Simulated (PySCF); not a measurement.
Predicted microwave data (PBE0/pcSseg-1 in PySCF (dipole) on a GFN2-xTB geometry, gas phase) for one isomer of C7H7NO2:

- Rotational constants: A = 2467, B = 794.3, C = 617.4 MHz
- Dipole components: |μa| = 3.63 D, |μb| = 0.19 D, |μc| = 0.90 D
- Inertial defect: -22.55 u·Å²
- κ: -0.81

Problem. Which candidate fits, each taken in the one conformer that was computed?
A. `[CH3:1][O:2][C:3](=[O:4])[c:5]1[cH:6][cH:7][n:8][cH:9][cH:10]1` with C1–O2–C3–O4 0°, O2–C3–C5–C6 0°
B. `[CH2:1]=[C:2]1[CH:3]=[C:4]1[NH:5][C:6](=[O:7])[CH2:8][CH:9]=[O:10]` with C3–C4–N5–C6 5°, C4–N5–C6–O7 0°, N5–C6–C8–C9 -53°, C6–C8–C9–O10 58°
C. 3-nitrotoluene, `CC1=CC([N+](=O)[O-])=CC=C1`

Solution. B. It is C=C1C=C1NC(=O)CC=O, an asymmetric top, point group C1. The candidates at the same level (rigid rotor, commonest isotopes):

| SMILES | A (MHz) | B (MHz) | C (MHz) | μa (D) | μb (D) | μc (D) | Δ (u·Å²) | point group | rotor |
| --- | --- | --- | --- | --- | --- | --- | --- | --- | --- |
| COC(=O)c1ccncc1 | 3675 | 846.0 | 690.7 | 2.05 | 1.53 | 0.00 | -3.17 | Cs | asymmetric top |
| Cc1cccc([N+](=O)[O-])c1 | 2710 | 999.4 | 733.4 | 4.93 | 1.02 | 0.02 | -3.13 | near Cs | asymmetric top |
| C=C1C=C1NC(=O)CC=O | 2467 | 794.3 | 617.4 | 3.63 | 0.19 | 0.90 | -22.55 | C1 | asymmetric top |

`COC(=O)c1ccncc1` has A 49 % too high; `Cc1cccc([N+](=O)[O-])c1` has B 26 % too high. No structure here is proved a minimum.

Time and hardware: 3 timed runs behind this (PBE0/pcSseg-1 NMR shielding; inputs of 17 atoms) took 36 to 42 s of wall time each, on one thread of Arm Neoverse V2 (where recorded). Some hosts were shared, so the times are rough.
